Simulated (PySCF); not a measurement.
One of the candidates below gave these computed data.

All candidates are C4H11NSi.

- NMR, other nuclei: isotropic shieldings of nuclei other than C and H, by class: 250 (1 N), 395 (1 Si) ppm [GIAO PBE0/pcSseg-1]
- Polarisability: 84.4 au [wB97X-D/def2-SVPD]
- UV, strongest line: among the 8 lowest singlet transitions: S7 at 7.58 eV (164 nm, f = 0.320) [TDDFT wB97X-D/def2-SVPD]
- Triplet: lowest triplet excitation (Tamm–Dancoff): 4.64 eV [TDA wB97X-D/def2-SVPD]
- Rotational structure: rotational constants A, B, C: 6.395, 1.456, 1.282 GHz [GFN2-xTB]
- Dipole: 0.68 D [wB97X-D/def2-SVPD]
- 1H NMR: chemical shifts (computed TMS as zero) by class: 6.05 (1 H), 5.56 (1 H), 5.45 (1 H), 4.71 (3 H), 3.42 (2 H), 2.58 (3 H) ppm [GIAO PBE0/pcSseg-1]
- 13C NMR: chemical shifts (computed TMS as zero) by class: 150.1 (1 C), 123.6 (1 C), 59.9 (1 C), 37.9 (1 C) ppm [GIAO PBE0/pcSseg-1]
- UV, first state: lowest singlet excitation: 5.72 eV (217 nm, f = 0.017) [TDDFT wB97X-D/def2-SVPD]

The electronic properties come from PySCF, for the isolated species, density fitting. Levels stand in brackets. Isolated species at its GFN2-xTB geometry (one conformer only). NMR classes are plain means over equivalent atoms (diastereotopic ones count apart unless rotation or inversion swaps them), as if these changed places fast.

**Question.** Which candidate is it?
A. `[SiH3]N1CCCC1`
B. `[H]/N=C\[SiH2]C(C)C`
C. `C=N[SiH2]C(C)C`
D. `C=CCN(C)[SiH3]`
E. `C/C=C/[SiH2]NC`

**Answer.** D. It is `C=CCN(C)[SiH3]`. Numbering: `[CH2:1]=[CH:2][CH2:3][N:4]([CH3:5])[SiH3:6]`. Its formula, C4H11NSi, gives 1 degree of unsaturation: 0 rings and 1 π bond in the structure found. 4 carbons fall into 4 classes; from least to most shielded: alkene CH carbon [C2] (150.1 ppm), terminal =CH2 carbon [C1] (123.6 ppm), sp3 carbon bound to nitrogen [C3] (59.9 ppm), N-methyl carbon [C5] (37.9 ppm). Hydrogen classes from least to most shielded: 1 H on an alkene CH carbon, C2 (6.05 ppm), 1 H on a terminal =CH2 carbon, C1 (5.56 ppm), 1 H on a terminal =CH2 carbon, C1 (5.45 ppm), 3 H on an SiH3 silicon, Si6 (4.71 ppm), 2 H on an sp3 carbon bound to nitrogen, C3 (3.42 ppm, a mean of values up to 0.8 ppm apart in this geometry), 3 H on an N-methyl carbon, C5 (2.58 ppm, a mean of values up to 0.7 ppm apart in this geometry). The other shieldings belong to: 250 ppm, silicon-bound nitrogen [N4]; 395 ppm, SiH3 silicon [Si6]. The optimised geometry has point group C1 and is an asymmetric top.

The others, at the same levels:
- `C/C=C/[SiH2]NC` fails: its computed 13C shifts are 153.5 (1 C), 129.8 (1 C), 32.5 (1 C), 27.1 (1 C) ppm, 1H shifts are 6.55 (1 H), 5.81 (1 H), 4.96 (2 H), 2.87 (3 H), 2.00 (3 H), -0.48 (1 H) ppm and lowest singlet excitation is 5.98 eV (207 nm, f = 0.006) (against 5.72 eV).
- `[SiH3]N1CCCC1` fails: it has 2 carbon classes against 4; its computed 13C shifts are 52.4 (2 C), 30.8 (2 C) ppm, 1H shifts are 4.68 (3 H), 3.09 (4 H), 1.80 (4 H) ppm and smallest rotational constant is 1.583 GHz (against 1.282 GHz).
- `[H]/N=C\[SiH2]C(C)C` fails: it has 3 carbon classes against 4; its computed 13C shifts are 192.9 (1 C), 21.2 (2 C), 15.5 (1 C) ppm, 1H shifts are 13.49 (1 H), 9.31 (1 H), 3.97 (2 H), 1.27 (1 H), 1.14 (6 H) ppm and rotational constant A is 5.200 GHz (against 6.395 GHz).
- `C=N[SiH2]C(C)C` fails: it has 3 carbon classes against 4; its computed 13C shifts are 171.0 (1 C), 20.6 (2 C), 19.9 (1 C) ppm, 1H shifts are 8.75 (1 H), 8.70 (1 H), 4.88 (2 H), 1.24 (6 H), 0.94 (1 H) ppm and rotational constant A is 5.355 GHz (against 6.395 GHz).

Each candidate is one conformer, not necessarily the lowest. The conformers computed, where there is a choice (atom-mapped SMILES and torsion angles):
- `[CH2:1]=[CH:2][CH2:3][N:4]([CH3:5])[SiH3:6]`: C1–C2–C3–N4 -130°, C2–C3–N4–C5 68°
- `[CH3:1]/[CH:2]=[CH:3]/[SiH2:4][NH:5][CH3:6]`: C2–C3–Si4–N5 -18°, C3–Si4–N5–C6 177°
- `[H]/[N:6]=[CH:5]\[SiH2:4][CH:2]([CH3:1])[CH3:3]`: C1–C2–Si4–C5 -62°, C2–Si4–C5–N6 116°
- `[CH2:1]=[N:2][SiH2:3][CH:4]([CH3:5])[CH3:6]`: C1–N2–Si3–C4 115°, N2–Si3–C4–C5 49°

The conformers of `[SiH3]N1CCCC1` aren't listed.

Timing: 10 timed runs behind this (inputs of 17 atoms) took 15 to 79 s of wall time each (median 34 s), on one thread of Arm Neoverse N1 or Arm Neoverse V2 (where recorded). Among them: PBE0/pcSseg-1 NMR shielding (5 runs), 15 to 49 s each; TDDFT wB97X-D/def2-SVPD (2 runs), 28 to 34 s each. Each time covers all that its run computed. Some hosts were shared, so the times are rough.
